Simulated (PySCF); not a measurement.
# Correlation energy of Ne(3+) (neon, charge +3)

[He] 2s2 2p3, high-spin 4S determinant. Calculation: PySCF 2.14, in aug-pcseg-3 (6s5p5d3f2g, 85 functions); no relativity, point nucleus. Frozen: 1s2; 5 electrons correlated.

```json
{"level": "CCSD", "correlation energy (mhartree)": "-117.45"}
{"level": "(T)", "correlation energy (mhartree)": "-1.01"}
{"level": "CCSD(T)", "correlation energy (mhartree)": "-118.46"}
```

Diagnostics: T1 = 0.0020, D1 = 0.0047, largest double amplitude 0.022.

Cost of the coupled-cluster step: about 19 core-seconds, for 5 correlated electrons.
